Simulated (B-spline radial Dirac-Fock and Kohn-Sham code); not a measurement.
# X-ray scattering factor of Fr⁸¹⁺

System: the Fr⁸¹⁺ ion in the configuration [He] 2s2 2p2.

Calculated with a radial finite-basis atomic code, using configuration-average Dirac-Fock orbitals. f₀ is the Fourier transform of the spherical electron density, S the Waller-Hartree incoherent function, and s = sin θ/λ. The electron scattering factor follows from the Mott-Bethe formula f_e = 0.023934 Å⁻¹·(Z − f₀)/s².

| s (Å⁻¹) | f₀ | S | f_e (Å) |
| --- | --- | --- | --- |
| 0 | 6.000 | 0.000 | – |
| 0.05 | 6.000 | 0.000 | 775.464 |
| 0.1 | 5.999 | 0.002 | 193.868 |
| 0.15 | 5.997 | 0.004 | 86.165 |
| 0.2 | 5.995 | 0.007 | 48.469 |
| 0.25 | 5.992 | 0.011 | 31.021 |
| 0.3 | 5.989 | 0.016 | 21.543 |
| 0.35 | 5.985 | 0.022 | 15.829 |
| 0.4 | 5.981 | 0.029 | 12.119 |
| 0.45 | 5.976 | 0.036 | 9.576 |
| 0.5 | 5.970 | 0.044 | 7.757 |
| 0.6 | 5.957 | 0.064 | 5.388 |
| 0.7 | 5.941 | 0.087 | 3.959 |
| 0.8 | 5.924 | 0.113 | 3.032 |
| 0.9 | 5.904 | 0.142 | 2.396 |
| 1 | 5.881 | 0.175 | 1.941 |
| 1.1 | 5.857 | 0.210 | 1.605 |
| 1.2 | 5.830 | 0.249 | 1.349 |
| 1.4 | 5.771 | 0.335 | 0.992 |
| 1.6 | 5.703 | 0.432 | 0.760 |
| 1.8 | 5.628 | 0.538 | 0.601 |
| 2 | 5.546 | 0.652 | 0.487 |
| 2.5 | 5.315 | 0.969 | 0.313 |
| 3 | 5.052 | 1.315 | 0.218 |
| 3.5 | 4.769 | 1.673 | 0.161 |
| 4 | 4.473 | 2.027 | 0.123 |
| 5 | 3.881 | 2.682 | 0.080 |
| 6 | 3.332 | 3.226 | 0.056 |

f₀ starts at the number of electrons, 6. The sum of ⟨r²⟩ over the electrons is 0.01636 bohr². For an ion f_e diverges as s goes to zero, because of the net charge.
